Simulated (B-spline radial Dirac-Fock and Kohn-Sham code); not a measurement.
# Elastic scattering of 30 keV electrons by the Ds atom

Calculated with a radial finite-basis atomic code, using relativistic (Dirac) partial waves in the static field of the Dirac-Fock atom with Furness-McCarthy exchange, without polarisation or absorption potentials.

```csv
θ (°),dσ/dΩ (a₀²/sr),Sherman function
0,473,0.000
1,300,0.000
2,121,0.000
3,49.5,0.000
5,12.2,0.000
7,4.43,0.000
10,1.51,0.002
15,0.446,0.007
20,0.182,0.007
25,0.0942,-0.004
30,0.0558,-0.026
40,0.0242,-0.059
50,0.0122,-0.016
60,0.00675,0.126
70,0.00399,0.301
80,0.00254,0.378
90,0.00183,0.218
100,0.00156,-0.154
110,0.00161,-0.487
120,0.00184,-0.618
130,0.00219,-0.591
140,0.00257,-0.491
150,0.00292,-0.368
160,0.00320,-0.242
170,0.00338,-0.120
180,0.00345,0.000
```

The total elastic cross section is 2.19 a₀², the first transport cross section 0.0516 a₀² and the second, weighted with (3/2) sin²θ, 0.0903 a₀². The mean deflection is ⟨1 − cos θ⟩ = 0.0236, and 0.60 % of the collisions scatter beyond 90°.

On this grid of angles the cross section has a minimum near 100°.

Phase shifts modulo π (rad) for κ = −1 to −5: 1.024, -0.955, 1.058, 0.280, -0.283.
